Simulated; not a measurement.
Reactions of `BI`.

Calculated with an electronic-structure code (gas phase, PBE0-D4/def2-TZVP geometries, no zero-point term in ΔE). CBS: MP2 limit from def2 TZ/QZ plus the TZ coupled-cluster correction, frozen cores. This one scheme is used for every species. def2 core potentials past Kr. For As, I outer-core shells are correlated without core-valence functions, which leaves a few kJ/mol of doubt a bond. Scalar relativity is left out up to krypton. Each species was taken in one conformer, which may not be the lowest.

Task: Order these by ΔE at CCSD(T)/CBS, lowest first. (Best estimate.)
A. `BI` + `[SiH3][SiH2]N[SiH2]Cl` → `BN([SiH2][SiH3])[SiH2]Cl` + HI
B. `BI` + `CC1(C)CC1` → `BC1(C)CC1` + `CI`
C. `BI` + `C[SiH2]O` → `BO[SiH2]C` + HI
D. `BI` + arsine → `B[AsH2]` + HI

Result: C (-65.7 kJ/mol), A (-47.6 kJ/mol), D (+51.2 kJ/mol), B (+61.7 kJ/mol).

Largest T1 diagnostic: 0.014, for `B[AsH2]`.

Wall times of runs on species here: PBE0-D4/def2-TZVP vibrational analysis (9 runs), 3.6 s to 6.3 min each. They ran on 2 to 4 threads of various AMD EPYC and Arm Neoverse processors (where recorded). Some shared hosts; development build.
